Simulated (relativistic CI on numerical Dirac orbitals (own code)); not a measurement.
What each ingredient does to the levels of Pu69+

Base calculation: Dirac-Coulomb-Breit CI, orbitals from a KLI potential per configuration, a model potential for QED, unscaled Slater integrals.

Configurations in the expansion (outside the closed core [Ne]): 3s2 3p6 3d7, 3s2 3p5 3d8, 3s2 3p4 3d9, 3s 3p6 3d8, 3p6 3d9, 3s 3p5 3d9, 3s2 3p6 3d6 4s, 3s2 3p6 3d6 4p, 3s2 3p4 3d8 4s, 3s2 3p6 3d6 4d, 3s2 3p5 3d7 4s, 3s2 3p4 3d8 4p, 3s2 3p6 3d6 4f, 3s2 3p5 3d7 4p, 3s2 3p6 3d5 4s2, 3s 3p6 3d7 4s. Levels of other configurations are missing.

Variants: (1) P86 correlation estimate; (2) QED terms removed. Shifts of the energy above 3s2 3p6 3d7 4F_9/2, in eV, for the lowest level and the first level of each name with at least 55 % of one term (blank where a level changes its place among those of its configuration and J or its character, or is not in the variant):

```
               Level     Base   Δ(1)   Δ(2)
  3s2 3p6 3d7 4F_9/2     0.00   0.00   0.00
  3s2 3p6 3d7 4F_7/2   211.22   0.00  -0.50
 3s2 3p6 3d7 2H_11/2   230.02   0.00  -0.50
  3s2 3p6 3d7 2F_7/2   241.74   0.00  -0.49
  3s2 3p6 3d7 2F_5/2   246.77   0.00  -0.49
  3s2 3p6 3d7 2D_3/2   273.40   0.00  -0.49
  3s2 3p6 3d7 4F_5/2   431.38   0.00  -0.99
  3s2 3p6 3d7 2H_9/2   442.46   0.00  -0.99
3s2 3p5 3d8 4G°_11/2   685.58  +0.39  +1.93
 3s2 3p5 3d8 2D°_5/2   702.05  +0.39  +1.94
 3s2 3p5 3d8 4F°_9/2   711.33  +0.39  +1.94
 3s2 3p5 3d8 2P°_1/2   728.94  +0.39  +1.94
 3s2 3p5 3d8 2P°_3/2   749.61  +0.39  +1.94
 3s2 3p5 3d8 4G°_9/2   907.14  +0.39  +1.45
3s2 3p5 3d8 2H°_11/2   934.12  +0.39  +1.45
 3s2 3p5 3d8 2G°_9/2   961.78  +0.39  +1.46
 3s2 3p5 3d8 2F°_5/2   979.58  +0.39  +1.47
 3s2 3p5 3d8 4D°_1/2  1158.64  +0.39  +0.97
  3s2 3p4 3d9 4F_9/2  1423.11  +0.73  +3.91
  3s2 3p4 3d9 2P_1/2  1436.99  +0.73  +3.91
  3s2 3p4 3d9 2D_5/2  1462.91  +0.73  +3.91
  3s2 3p4 3d9 4P_1/2  1668.56  +0.73  +3.43
```

At this charge energies of transitions that change n are usually good to better than 1 %, and those within a shell (Δn = 0) to a few per cent.

Ionisation energy from one configuration of each of the two ions, the ground ones as tabulated or assumed: base 8359.15 eV; P86 correlation estimate 8361.41 eV. The NIST ASD value (theoretical) is 8360 ± 50 eV.

LS names give the leading component of a level, which can be under half, so a name can repeat, a term be missing and a line seem to break the LS rules.

Run times: 3 timed runs behind this took 1.9 to 2.3 s of wall time each, on one thread (processor not recorded).
